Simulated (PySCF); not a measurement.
**²⁹Si chemical shifts**

- structure optimised with GFN2-xTB
- shielding tensors at PBE0/pcSseg-1 (GIAO)
- code: PySCF
- non-relativistic, isolated molecule, a single conformation, averaged over atoms made equivalent by symmetry, fast rotation or ring inversion

Shieldings were converted by a linear fit to measured shifts: ²⁹Si (scatter 8.9 ppm rms, 25.8 ppm with the 6 outliers that the fit left out vs TMS, solution or neat liquid). Occasional misses reach two or three times the rms, and more in compound classes unlike the fitted ones.

Problem. Give the ²⁹Si shifts of `C[SiH2]N1CC(F)C1`, `C=CC[SiH2]S`, `CC([SiH3])([SiH3])OC(F)F`, `CC(C)O[SiH2][SiH](F)F`, `FC[C@H]1CC[SiH2]N1`, `[SiH3]C1C=CP([SiH3])C=C1`.

Solution. 
| compound | environment | δ (ppm) |
| --- | --- | --- |
| C[SiH2]N1CC(F)C1 | silicon bonded to C, N, 2 H | -35.3 |
| C=CC[SiH2]S | silicon bonded to C, S, 2 H | -35.2 |
| CC([SiH3])([SiH3])OC(F)F | silicon bonded to C, 3 H (×2) | -54.6 |
| [CH3:1][CH:2]([CH3:3])[O:4][SiH2:5][SiH:6]([F:7])[F:8] | Si6: silicon bonded to 2 F, Si, H | 4.7 |
| [CH3:1][CH:2]([CH3:3])[O:4][SiH2:5][SiH:6]([F:7])[F:8] | Si5: silicon bonded to O, Si, 2 H | -40.7 |
| FC[C@H]1CC[SiH2]N1 | silicon bonded to C, N, 2 H, in a 5-membered ring | -28.3 |
| [SiH3:1][CH:2]1[CH:3]=[CH:4][P:5]([SiH3:6])[CH:7]=[CH:8]1 | Si6: silicon bonded to P, 3 H | -72.8 |
| [SiH3:1][CH:2]1[CH:3]=[CH:4][P:5]([SiH3:6])[CH:7]=[CH:8]1 | Si1: silicon bonded to C, 3 H | -80.3 |

Timing: 6 timed runs behind this (PBE0/pcSseg-1 NMR shielding; inputs of 13 to 19 atoms) took 32 to 75 s of wall time each (median 55 s), on one thread of Arm Neoverse N1 (where recorded). Some hosts were shared, so the times are rough.
